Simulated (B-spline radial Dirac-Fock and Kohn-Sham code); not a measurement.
# Diagram lines of Md⁶⁹⁺

System: the Md⁶⁹⁺ ion in the configuration [Ar] 3d10 4s2 4p2.

Input of the calculation (task.json; shells as n, l, electrons):

```json
{"items": [{
  "Z": 101,
  "q": 69,
  "cfg": [[1, 0, 2], [2, 0, 2], [2, 1, 6], [3, 0, 2], [3, 1, 6], [3, 2, 10], [4, 0, 2], [4, 1, 2]],
  "A": 258,
  "rrms": 5.8921,
  "do": ["binding"]
}]}
```

Command: `python xray_run.py task.json out`

These are calculated numbers from a radial atomic solver; the model is multi-electron Dirac-Fock with separately optimised hole states, Breit and Lamb-shift corrections added in first order. A line energy is the difference of two single-hole energies; the list is a selection of electric-dipole transitions between resolved j subshells. Correlation energy is missing from these numbers.

```
       line  energy (keV)  wavelength (Å)
 Kβ1 (K-M3)       140.337        0.088347
 Kβ3 (K-M2)       138.821        0.089312
 Kα1 (K-L3)       124.259        0.099778
 Kα2 (K-L2)       118.150         0.10494
Lγ5 (L2-N1)        26.287         0.47166
Lβ3 (L1-M3)        23.128         0.53609
Lβ1 (L2-M4)        22.793         0.54395
Lβ4 (L1-M2)        21.611         0.57370
 Lη (L2-M1)        20.254         0.61213
Lβ6 (L3-N1)        20.178         0.61446
Lα1 (L3-M5)        16.975         0.73041
Lα2 (L3-M4)        16.684         0.74313
 Lℓ (L3-M1)        14.145         0.87652
```
